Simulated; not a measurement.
The gradient vanishes at this geometry of [ZrH3]+ (point group D3h).

```xyz
4

Zr    -0.0001     0.0000     0.0000
H      1.7865     0.0000     0.0000
H     -0.8932     1.5474     0.0000
H     -0.8932    -1.5474     0.0000
```
Charge +1, spin multiplicity 1.

Is this stationary point a minimum or a saddle point for r2SCAN0/def2-TZVP with def2 ECPs, restricted? Give the evidence from the Hessian.

First-order saddle, 499i cm⁻¹. Harmonic wavenumbers (cm⁻¹): 499i, 879, 879, 1851, 1851, 1865. The lowest imaginary mode moves mainly H2, H3, H4. Stepping along it and relaxing lowers the energy by 5.24 kcal/mol: the bonds are kept, in a shape that is pyramidal, angles summing to 320° (that point against this one: sorted bond angles differing by up to 13°), and the point group is then C3v (minimum).
